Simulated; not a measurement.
Program: an electronic-structure code. Geometries: PBE0-D4/def2-TZVP. ΔE: electronic, gas phase. CBS: MP2 limit from def2 TZ/QZ plus the TZ coupled-cluster correction, frozen cores. This one scheme is used for every species. Functionals use def2-TZVPP. Each species was taken in one conformer, which may not be the lowest.

Reaction (ligand exchange at the Al–N bond): `[CH3][AlH][NH]C[SiH3]` + `N=C=O` → `[CH3][AlH][N]=C=O` + `NC[SiH3]`

CCSD(T)/CBS gives -13.1 kcal/mol.

Q: Another level gave -13.0 kcal/mol. Which?
A. PBE/def2-TZVPP
B. LDA (SPW92)/def2-TZVPP
C. B97M-V/def2-TZVPP
D. r2SCAN0/def2-TZVPP

A: C. B97M-V -13.0, LDA (SPW92) -9.8, r2SCAN0 -14.0, PBE -11.5 kcal/mol.

Largest T1 diagnostic among the species: 0.018.

From r2SCAN to r2SCAN0 (25 % exact exchange), in def2-TZVPP and without D4, ΔE moves by −1.3 kcal/mol. The D4 term adds +1.2 kcal/mol with B3LYP and +0.7 kcal/mol with PBE0; it sums over pairs of atoms, weighted by their polarisabilities, and B3LYP, whose exchange is more repulsive, gets the larger term. In def2-TZVPP, CCSD(T) changes the Hartree–Fock value by +5.9 kcal/mol (the triples alone add +1.0 kcal/mol) and MP2 changes it by +5.5 kcal/mol.

B3LYP here is the variant with VWN-RPA as its local correlation; programs differ in this.

CCSD(T)/CBS has its own doubt, a few kJ/mol and more with outer-core shells, so smaller differences from it don't rank the levels.

Wall times of runs on species here (4 to 15 atoms): PBE0-D4/def2-TZVPP single point (4 runs), 1.1 to 2.4 s each; PBE0-D4/def2-TZVP vibrational analysis (4 runs), 16 s to 2.4 min each. They ran on 2 to 4 threads of Arm Neoverse V2 or Intel Xeon 6975P-C (where recorded). Some hosts were shared with other jobs. The program was a development build.
